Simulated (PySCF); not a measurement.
Compound: C8H8F (charge +1).
Bonds: C1–C2, C2–C3 (aromatic), C3–C4 (aromatic), C4–C5 (aromatic), C5–C6 (aromatic), C6–C7 (aromatic), C7–C8, C8–F9, C2–C7 (aromatic). Hydrogens: H10, H11, H12 on C1; H13 on C3; H14 on C4; H15 on C5; H16 on C6; H17 on C8.

Structure optimised with GFN2-xTB, isolated species.

Question: List the bond lengths, angles and torsions at this level.

Answer: 
| bond | length (Å) |
| --- | --- |
| C1–C2 | 1.478 |
| C2–C3 | 1.385 |
| C3–C4 | 1.389 |
| C4–C5 | 1.404 |
| C5–C6 | 1.363 |
| C6–C7 | 1.439 |
| C7–C8 | 1.370 |
| C8–F9 | 1.293 |
| C2–C7 | 1.449 |
| C1–H10, C1–H11, C1–H12 | 1.089 |
| C3–H13 | 1.080 |
| C4–H14 | 1.081 |
| C5–H15 | 1.079 |
| C6–H16 | 1.080 |
| C8–H17 | 1.086 |

Bonds in one row agree within 0.01 Å and their mean is given. A selection of angles:
| angle | degrees |
| --- | --- |
| C1–C2–C3 | 120.5 |
| C1–C2–C7 | 122.1 |
| C3–C2–C7 | 117.4 |
| C2–C3–C4 | 121.8 |
| C3–C4–C5 | 121.3 |
| C4–C5–C6 | 119.4 |
| C5–C6–C7 | 120.5 |
| C6–C7–C8 | 119.4 |
| C2–C7–C6 | 119.6 |
| C2–C7–C8 | 121.1 |
| C7–C8–F9 | 121.9 |

Dihedral angles: C6–C7–C8–F9 0° (synperiplanar).

The 6-membered ring C2–C3–C4–C5–C6–C7 has internal angles of 117.4° to 121.8° (sum 720°, against 720° for a flat polygon); it is planar, 0.00 Å rms from its mean plane, widest ring torsion 0°. C6 (aromatic CH carbon) is planar (angles 121.1°, 120.5° and 118.4°, sum 360.0°, 0.00 Å off the plane of its three neighbours). C4 (aromatic CH carbon) is planar (angles 121.3°, 119.4° and 119.3°, sum 360.0°, 0.00 Å off the plane of its three neighbours). C2 (substituted aromatic carbon) is planar (angles 122.1°, 120.5° and 117.4°, sum 360.0°, 0.00 Å off the plane of its three neighbours). C5 (aromatic CH carbon) is planar (angles 120.7°, 119.9° and 119.4°, sum 360.0°, 0.00 Å off the plane of its three neighbours). C3 (aromatic CH carbon) is planar (angles 121.8°, 119.1° and 119.1°, sum 360.0°, 0.00 Å off the plane of its three neighbours). C7 (substituted aromatic carbon) is planar (angles 121.1°, 119.6° and 119.4°, sum 360.0°, 0.00 Å off the plane of its three neighbours).

Point group: Cs (every atom within 0.08 Å of its image). No GFN2-xTB frequencies stand behind this structure, so it isn't proved a minimum.

One conformer stands for the species.

The numbers are calculated, not measured.

Run time: the TDDFT B3LYP/def2-SVPD run behind this (17 atoms in its input) needed 63 s of wall time on one thread (processor not recorded).
